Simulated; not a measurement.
trans-Mn(MeOH)2(tfac)2 (C12H16F6MnO6). Charge 0, multiplicity 6. Geometry PBE-D4/def2-SVP; atoms count from 1.

| atom | x (Å) | y (Å) | z (Å) |
| --- | --- | --- | --- |
| C1 | -0.538 | 2.509 | 2.639 |
| C2 | 0.811 | -1.592 | -2.081 |
| C3 | -3.127 | -0.001 | 0.095 |
| C4 | -4.440 | 0.686 | -0.211 |
| C5 | -3.088 | -1.426 | 0.139 |
| C6 | -1.942 | -2.171 | 0.452 |
| C7 | -2.033 | -3.711 | 0.416 |
| C8 | 2.905 | 0.113 | 0.648 |
| C9 | 4.111 | -0.719 | 1.022 |
| C10 | 3.002 | 1.059 | -0.413 |
| C11 | 1.915 | 1.851 | -0.819 |
| C12 | 2.032 | 2.611 | -2.152 |
| F13 | -3.266 | -4.170 | 0.104 |
| F14 | -1.685 | -4.237 | 1.607 |
| F15 | -1.172 | -4.198 | -0.516 |
| F16 | 1.297 | 1.918 | -3.099 |
| F17 | 3.289 | 2.702 | -2.628 |
| F18 | 1.514 | 3.844 | -2.083 |
| Mn19 | -0.141 | 0.198 | 0.508 |
| O20 | -0.194 | 1.123 | 2.577 |
| O21 | 0.091 | -0.424 | -1.683 |
| O22 | -2.127 | 0.759 | 0.302 |
| O23 | -0.779 | -1.753 | 0.759 |
| O24 | 1.826 | -0.111 | 1.295 |
| O25 | 0.764 | 1.948 | -0.277 |
| H26 | 0.770 | 1.013 | 2.719 |
| H27 | -0.452 | 2.898 | 3.677 |
| H28 | -1.590 | 2.592 | 2.310 |
| H29 | 0.089 | 3.119 | 1.953 |
| H30 | 0.337 | 0.325 | -2.264 |
| H31 | 0.555 | -1.887 | -3.121 |
| H32 | 0.506 | -2.406 | -1.398 |
| H33 | 1.911 | -1.444 | -2.004 |
| H34 | -5.242 | -0.017 | -0.499 |
| H35 | -4.284 | 1.430 | -1.018 |
| H36 | -4.766 | 1.256 | 0.684 |
| H37 | -4.010 | -1.977 | -0.084 |
| H38 | 3.889 | -1.790 | 0.826 |
| H39 | 4.292 | -0.635 | 2.113 |
| H40 | 5.027 | -0.429 | 0.473 |
| H41 | 3.945 | 1.140 | -0.969 |

Single mean-field runs in def2-TZVP are fitted with def2-universal-jkfit. No other spin state of charge 0 was run. Another isomer (sextet) lies 0.06 eV lower at PBE0-D4/def2-TZVP; other spin states weren't run for this one.

Estimate the Mulliken populations of the heavy atoms from the PBE0/def2-TZVP orbitals of the program.


```json
{"atom": "C1", "charge (e)": "-0.22", "spin (α − β)": "0.00", "d electrons": "–"}
{"atom": "C2", "charge (e)": "-0.22", "spin (α − β)": "0.00", "d electrons": "–"}
{"atom": "C3", "charge (e)": "0.46", "spin (α − β)": "0.01", "d electrons": "–"}
{"atom": "C4", "charge (e)": "-0.39", "spin (α − β)": "0.00", "d electrons": "–"}
{"atom": "C5", "charge (e)": "-0.47", "spin (α − β)": "0.00", "d electrons": "–"}
{"atom": "C6", "charge (e)": "0.32", "spin (α − β)": "0.01", "d electrons": "–"}
{"atom": "C7", "charge (e)": "0.45", "spin (α − β)": "0.00", "d electrons": "–"}
{"atom": "C8", "charge (e)": "0.41", "spin (α − β)": "0.03", "d electrons": "–"}
{"atom": "C9", "charge (e)": "-0.38", "spin (α − β)": "0.00", "d electrons": "–"}
{"atom": "C10", "charge (e)": "-0.41", "spin (α − β)": "0.00", "d electrons": "–"}
{"atom": "C11", "charge (e)": "0.17", "spin (α − β)": "0.03", "d electrons": "–"}
{"atom": "C12", "charge (e)": "0.49", "spin (α − β)": "0.00", "d electrons": "–"}
{"atom": "F13", "charge (e)": "-0.16", "spin (α − β)": "0.00", "d electrons": "–"}
{"atom": "F14", "charge (e)": "-0.15", "spin (α − β)": "0.00", "d electrons": "–"}
{"atom": "F15", "charge (e)": "-0.16", "spin (α − β)": "0.00", "d electrons": "–"}
{"atom": "F16", "charge (e)": "-0.19", "spin (α − β)": "0.00", "d electrons": "–"}
{"atom": "F17", "charge (e)": "-0.15", "spin (α − β)": "0.00", "d electrons": "–"}
{"atom": "F18", "charge (e)": "-0.14", "spin (α − β)": "0.00", "d electrons": "–"}
{"atom": "Mn19", "charge (e)": "0.89", "spin (α − β)": "4.89", "d electrons": "5.31"}
{"atom": "O20", "charge (e)": "-0.42", "spin (α − β)": "0.00", "d electrons": "–"}
{"atom": "O21", "charge (e)": "-0.46", "spin (α − β)": "0.00", "d electrons": "–"}
{"atom": "O22", "charge (e)": "-0.48", "spin (α − β)": "0.01", "d electrons": "–"}
{"atom": "O23", "charge (e)": "-0.49", "spin (α − β)": "0.00", "d electrons": "–"}
{"atom": "O24", "charge (e)": "-0.50", "spin (α − β)": "0.00", "d electrons": "–"}
{"atom": "O25", "charge (e)": "-0.44", "spin (α − β)": "-0.01", "d electrons": "–"}
```
Mulliken values and Mayer orders depend strongly on the basis.

Where does the spin sit?

Summed by element: C 0.10, F 0.00, Mn 4.89, O -0.01, H 0.01, of 5 unpaired in all. Largest on single atoms: Mn19 4.89, C8 0.03, C11 0.03.

And the Mayer bond orders between bonded heavy atoms (over 0.3)?

Mn19–O22 0.38 (2.07 Å); Mn19–O23 0.38 (2.07 Å); Mn19–O24 0.32 (2.14 Å); Mn19–O25 0.32 (2.12 Å); C1–O20 0.94 (1.43 Å); C2–O21 0.94 (1.43 Å); C3–C4 0.98 (1.51 Å); C3–C5 1.25 (1.43 Å); C3–O22 1.46 (1.27 Å); C5–C6 1.42 (1.40 Å); C6–C7 1.02 (1.54 Å); C6–O23 1.42 (1.27 Å); C7–F13 1.14 (1.35 Å); C7–F14 1.16 (1.35 Å); C7–F15 1.12 (1.36 Å); C8–C9 1.00 (1.51 Å); C8–C10 1.25 (1.42 Å); C8–O24 1.46 (1.28 Å); C10–C11 1.40 (1.41 Å); C11–C12 1.02 (1.54 Å); C11–O25 1.49 (1.28 Å); C12–F16 1.04 (1.38 Å); C12–F17 1.15 (1.35 Å); C12–F18 1.18 (1.34 Å).
